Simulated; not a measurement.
Coupled-cluster diagnostics for W(OMe)F5 (CH₃F₅OW).

Geometry of the singlet (r2SCAN-D4/def2-SVP):

| atom | x (Å) | y (Å) | z (Å) |
| --- | --- | --- | --- |
| W1 | 0.161 | -1.215 | -0.060 |
| O2 | 0.340 | 0.607 | 0.063 |
| C3 | -0.135 | 1.923 | 0.104 |
| H4 | -0.652 | 2.150 | -0.842 |
| H5 | 0.715 | 2.610 | 0.239 |
| H6 | -0.838 | 2.029 | 0.947 |
| F7 | -0.242 | -3.025 | -0.200 |
| F8 | -0.995 | -0.969 | -1.507 |
| F9 | 1.325 | -1.570 | 1.347 |
| F10 | -1.266 | -1.116 | 1.143 |
| F11 | 1.587 | -1.424 | -1.235 |

In the def2 sets W takes a core potential; there is no spin–orbit coupling. Correlated methods freeze 7 core orbitals; core or outer-core shells of W are correlated, in sets that lack core-valence functions.

Question: Estimate the CCSD(T) correlation energy, the shares of MP2 and (T), T1 and the reference's ⟨S²⟩ for: charge 0, singlet, own geometry in def2-SVP; and the rough time on 2 threads of AMD EPYC 7R13 on a shared host and a share (18 GiB) of an NVIDIA H100 80GB HBM3.

Answer: 
```csv
state,basis,correlation (eV),MP2 share (%),(T) share (%),T1,⟨S²⟩ (pure),wall time
"charge 0, singlet, own geometry",def2-SVP,-45.700,98.2,3.2,0.021,0.00 (0.00),4.9 s
```
Customary marks for T1 are 0.02 (closed shells), 0.045 (open shells) and about 0.05 (3d metals). T1 exceeds 0.02 in 1 of 1 rows and 0.045 in 0; the higher it lies, the less the single-reference result can be trusted.
